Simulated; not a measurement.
Program: an electronic-structure code.

Input file:

```yaml
crystal:
  periodic: [false, false, false]
  atoms:
    - { symbol: C, position_ang: [-1.92319, 0.102622, 0.168123] }
    - { symbol: Te, position_ang: [-0.49755, 0.379398, -1.44878] }
    - { symbol: C, position_ang: [1.254621, -0.040216, -0.250368] }
    - { symbol: "N", position_ang: [2.461164, -0.060038, -0.623945] }
    - { symbol: O, position_ang: [0.914394, -0.293734, 1.026227] }
    - { symbol: H, position_ang: [-2.918794, 0.305628, -0.249857] }
    - { symbol: H, position_ang: [-1.689424, 0.810815, 0.970835] }
    - { symbol: H, position_ang: [-1.859265, -0.929761, 0.529509] }
    - { symbol: H, position_ang: [2.590236, 0.144505, -1.614898] }
    - { symbol: H, position_ang: [1.750908, -0.470219, 1.496056] }
basis:
  gaussian: { orbitals: def2-SVP }
hamiltonian:
  xc: b3lyp
  dispersion: d4
neb:
  order_check: false
  images: 7
  f_tol: 0.03
  max_iterations: 8
  max_displacement: 0.02
  optimiser: lbfgs
  final_atoms:
    - { symbol: C, position_ang: [-2.07788566, 0.01638179, 0.04969646] }
    - { symbol: Te, position_ang: [-0.49331318, -0.02862872, -1.4272128] }
    - { symbol: C, position_ang: [1.01658604, -0.0052781, 0.19632018] }
    - { symbol: "N", position_ang: [2.29357215, -0.0346308, -0.25237793] }
    - { symbol: O, position_ang: [0.69416743, 0.03159469, 1.35763023] }
    - { symbol: H, position_ang: [-2.68572351, 0.91870064, -0.08617447] }
    - { symbol: H, position_ang: [-1.53994369, 0.0425746, 1.00904089] }
    - { symbol: H, position_ang: [-2.68976799, -0.88947812, -0.03464483] }
    - { symbol: H, position_ang: [2.51805855, -0.07345651, -1.23753371] }
  initial_path: idpp
```

Launched with:

```bash
$ dft run input.yaml --threads 2 --pin off --max-ram 3072MiB --backend cpu --events-out ev --progress --plain --runs-dir out
```

Q: What happens when this is run?

A: The program refused the input.

```
Error: invalid value for `neb.final_atoms`: lists 9 atoms but crystal.atoms has 10 — the final endpoint must contain the same atoms in the same order
```

Run time: the B3LYP-D4/def2-SVP path search behind this (10 atoms in its input) lasted 0.02 s of wall time on 2 threads of Intel Xeon Platinum 8375C (Ice Lake). The host was shared with other jobs. The program was a development build.
